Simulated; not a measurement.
Trial structure: [AlF4]− (intended: SMILES [F][Al-]([F])([F])[F]), every atom displaced at random, sigma 0.20 A.

```xyz
5

Al     0.0124    -0.1753    -0.1269
F      1.7553    -0.4055     0.0030
F     -0.3300     0.9838     1.5351
F     -0.3585     1.0050    -1.0945
F     -1.0793    -1.4080    -0.3168
```
Charge -1, spin multiplicity 1.

**Question.** Describe the outcome of relaxing it with PBE0/def2-TZVPD, restricted.

**Answer.** After 5 energy evaluations the energy has fallen by 31.6 kcal/mol and the intended bonds are there. The end point (Td): minimum.

Final geometry:
```xyz
5

Al     0.0000     0.0000     0.0000
F      1.6266    -0.4548    -0.0216
F     -0.3507     0.7671     1.4635
F     -0.3052     1.0605    -1.2789
F     -0.9707    -1.3727    -0.1631
```

Bonds are judged by distance (1.2 times the sum of covalent radii, 1.32 for bridging hydrogen, 1.5 where pieces are held stiffly; atoms across a flat four-ring of two O, N, S or halogen bridges, and doubly bridged s-block atoms, are not joined).
